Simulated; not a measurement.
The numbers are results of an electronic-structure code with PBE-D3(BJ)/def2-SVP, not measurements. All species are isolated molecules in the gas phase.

Reference species: Ge29H36 nanodot (neutral, multiplicity 1).

```yaml
dipole_moment: 0.00 D
vertical ionisation energy (Delta-SCF): 7.20 eV
HOMO–LUMO gap: 3.88 eV
LUMO: -2.03 eV
```

After one change: the dipole moment stays essentially unchanged; the vertical ionisation energy (Delta-SCF) rises by 0.57 eV; the HOMO–LUMO gap falls by 1.29 eV; the LUMO falls by 1.88 eV.

Problem. Name the change that produced these shifts. The new species is one of these.
A. Ge29H34(F)2 nanodot, groups spread as far apart as possible
B. Ge29H35(F)1 nanodot, groups spread as far apart as possible
C. Ge29H24(F)12 nanodot, groups spread as far apart as possible
D. Ge29H30(F)6 nanodot, groups spread as far apart as possible

Solution. C, Ge29H24(F)12 nanodot, groups spread as far apart as possible
